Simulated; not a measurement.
Species: H3O, net charge 0, doublet state. 
Geometry from a B3LYP-D3(BJ)/def2-TZVP optimisation:
SMILES: O.[H]
```xyz
4

O      0.2540     0.2696     0.0104
H     -0.6053    -0.1667    -0.0041
H      0.8995    -0.4438    -0.0240
H     -2.3263    -1.5462    -0.0550
```
Charge 0, spin multiplicity 2.

Wanted: vertical ionisation energy (to the triplet state of charge +1; each state is the SCF solution reached for its spin), in eV. Valence correlation only, unless marked. UHF or UKS for open shells. No spin-orbit coupling. Non-relativistic. CBS(X,Y): correlation extrapolated as X^-3; Hartree-Fock from the larger set.

```csv
level,program,vertical ionisation energy (eV)
PBE0/def2-TZVPD,unnamed code,12.44
BHLYP/def2-TZVPD,unnamed code,12.25
```

Problem. Estimate the value at CCSD(T)/CBS(aug-cc-pVTZ,aug-cc-pVQZ) as computed with an electronic-structure code.

Solution. 12.64 eV, so BHLYP/def2-TZVPD differs from it by -0.39 eV.
